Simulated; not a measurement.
A set of 12 reactions (group exchange), with CCSD(T)/CBS values in kJ/mol:

```tsv
reaction	ΔE
`[AlH2][O][SiH3]` + `[SiH3][SnH3]` → `[SiH3][SnH2][SiH3]` + `[OH][AlH2]`	72.5
`CCBNC` + `O=CCBr` → `CNBCBr` + `CCC=O`	-14.0
`CNC(C)F` + `F[SiH2]CS` → `C[SiH](F)CS` + `CC(N)F`	-83.3
`C=C[SiH2]Br` + `C=[N][AlH2]` → `C=[N][AlH][SiH2]Br` + `C=C`	-4.0
`CB([SiH3])Cl` + `OC=S` → `[SiH3]BCl` + `CC(O)=S`	6.1
`C=[CH][GeH2][CH2]F` + `C=C` → `C=[CH][GeH2][CH]=C` + `CF`	-15.0
`C[O][SnH2][F]` + `C=N` → `C[O][SnH2][CH]=N` + H–F	80.9
`[SiH3][SnH2][SiH3]` + `[AlH3]` → `[AlH2][SiH3]` + `[SiH3][SnH3]`	28.4
`CC1=N[CH]1[SnH3]` + `F[SiH3]` → `F[SiH2][SnH3]` + `CC1=NC1`	-39.6
`F[SiH2][SiH2]F` + `C=C` → `C=C[SiH2][SiH2]F` + H–F	114.6
`C[O][Al]([NH2])[SiH3]` + `C[SiH3]` → `[NH2][Al]([SiH3])[CH2][SiH3]` + CH₃OH	119.5
`N[SiH](N)[SiH3]` + `CCl` → `N[SiH]([SiH3])CCl` + NH₃	58.9
```

Computed with an electronic-structure code on PBE0-D4/def2-TZVP structures; ΔE is electronic, products minus reactants. CBS: MP2 limit from def2 TZ/QZ plus the TZ coupled-cluster correction, frozen cores. This one scheme is used for every species. Functionals use def2-TZVPP. B3LYP here is the variant with VWN-RPA as its local correlation; programs differ in this. Elements past krypton have def2 core potentials. For Br, Ge, Sn outer-core shells are correlated without core-valence functions, which leaves a few kJ/mol of doubt a bond. Scalar relativity is left out up to krypton. One conformer a species, not always the lowest.

Question: Give the mean, mean absolute and largest difference (level minus CCSD(T)/CBS, kJ/mol) for: r2SCAN-D4, B3LYP-D4, ωB97M-V, B2PLYP, PBE, PBE0, B3LYP, HF/def2-TZVPP, MP2/def2-TZVPP, CCSD/def2-TZVPP, HF/def2-QZVPP, MP2/def2-QZVPP, SCS-MP2/def2-QZVPP, MP2/CBS(def2). (An estimate is asked.)

Answer: Computed: 
| level | mean | mean absolute | largest |
| --- | --- | --- | --- |
| r2SCAN-D4 | 0.0 | 3.6 | -8.8 |
| B3LYP-D4 | 1.7 | 3.4 | 6.3 |
| ωB97M-V | 1.8 | 3.0 | 6.5 |
| B2PLYP | 4.0 | 5.1 | 10.6 |
| PBE | -3.9 | 6.9 | -17.5 |
| PBE0 | -3.0 | 5.0 | -15.7 |
| B3LYP | 4.5 | 7.5 | 15.3 |
| HF/def2-TZVPP | 10.7 | 14.9 | 35.7 |
| MP2/def2-TZVPP | 1.3 | 3.8 | 8.9 |
| CCSD/def2-TZVPP | 1.6 | 2.8 | 9.8 |
| HF/def2-QZVPP | 11.8 | 15.8 | 38.1 |
| MP2/def2-QZVPP | 1.6 | 3.5 | 8.8 |
| SCS-MP2/def2-QZVPP | 4.5 | 5.1 | 11.2 |
| MP2/CBS(def2) | 1.2 | 3.3 | 9.6 |

The largest T1 diagnostic in the set is 0.018, for `OC=S` (customary mark 0.02).

CCSD(T)/CBS is a level of theory with its own doubt, and the functionals carry their triple-zeta basis error, so these figures describe this set and don't rank the functionals.

Wall-clock times of runs on species here (2 to 15 atoms): PBE0-D4/def2-TZVPP single point (43 runs), 0.15 to 7.5 s each on 2 to 4 threads, plus one NVIDIA H100 GPU for one of the runs; B97M-V/def2-TZVPP single point (33 runs), 0.45 to 14 s each on 2 to 4 threads; MP2/def2-QZVPP single point (28 runs), 3.8 to 56 s each on 2 to 4 threads, plus one NVIDIA H100 GPU for one of the runs; CCSD(T)/def2-TZVPP single point (43 runs), 0.25 s to 14 min each on 2 to 4 threads, plus one NVIDIA H100 GPU for 3 of the runs. They ran on various AMD EPYC, Arm Neoverse and Intel Xeon processors (where recorded). Some hosts and some GPUs were shared with other jobs. The program was a development build.
